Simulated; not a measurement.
Reactions of CH6SSeSi, SMILES `SC[SiH2][SeH]`.

Calculated with an electronic-structure code (gas phase, PBE0-D4/def2-TZVP geometries, no zero-point term in ΔE). CCSD(T)/CBS adds triple-zeta CCSD(T) − MP2 to the extrapolated MP2 energy (def2 sets, frozen cores). This one scheme is used for every species. Functionals use def2-TZVPP. Triplets are unrestricted, without spin–orbit coupling. For Ge, Se outer-core shells are correlated without core-valence functions, which leaves a few kJ/mol of doubt a bond. Scalar relativity is left out up to krypton. Each species was taken in one conformer, which may not be the lowest. Close contacts that the SMILES don't draw, and that count in the energies: Se···Al 2.72 Å in `[OH][AlH][CH2][SeH]`.

| reaction | PBE0-D4 (eV) |
| --- | --- |
| `SC[SiH2][SeH]` + `[CH3][GeH3]` → `[CH3][GeH2][SeH]` + `[SiH3]CS` | 0.00 |
| `SC[SiH2][SeH]` + `P[SeH]` → `P[Se][SiH2][SeH]` + CH₃SH | -0.77 |
| `SC[SiH2][SeH]` + H₂Se → `[SeH][SiH2][SeH]` + CH₃SH | -0.75 |
| `SC[SiH2][SeH]` + `B[Si]1(O)CN1` → `B[SiH2]CS` + `O[Si]1([SeH])CN1` | 0.03 |
| `SC[SiH2][SeH]` + `C[B](F)[GeH3]` → `F[SiH2]CS` + `C[B]([GeH3])[SeH]` | -0.20 |
| `SC[SiH2][SeH]` → `S[SiH2]C[SeH]` | -0.04 |
| `SC[SiH2][SeH]` → `[CH2]` (triplet) + `S[SiH2][SeH]` | 3.69 |
| `SC[SiH2][SeH]` + `B1[SiH2]S1` → `[SeH][SiH]1BS1` + `[SiH3]CS` | -0.07 |
| `SC[SiH2][SeH]` + `OCF` → `FCOCS` + `[SiH3][SeH]` | 0.78 |
| `SC[SiH2][SeH]` + `[CH3][AlH][OH]` → `[OH][AlH][CH2][SeH]` + `[SiH3]CS` | 1.02 |

Q: Give the CCSD(T)/CBS values in the same order. (Estimate.)

A: The calculation gave: 0.00, -0.75, -0.73, 0.02, -0.31, -0.06, 3.73, -0.05, 0.79, 1.02 eV.

Largest T1 diagnostic: 0.017, for `B1[SiH2]S1`.

Wall-clock times of runs on species here (3 to 11 atoms): PBE0-D4/def2-TZVPP single point (25 runs), 0.35 to 19 s each; PBE0-D4/def2-TZVP relaxation (25 runs), 2.4 s to 3.4 min each; CCSD(T)/def2-TZVPP single point (25 runs), 1 s to 10 min each; PBE0-D4/def2-TZVP vibrational analysis (22 runs), 1.9 s to 7.7 min each. They ran on 2 to 4 threads of various AMD EPYC, Arm Neoverse and Intel Xeon processors (where recorded). Some hosts were shared with other jobs. The program was a development build.
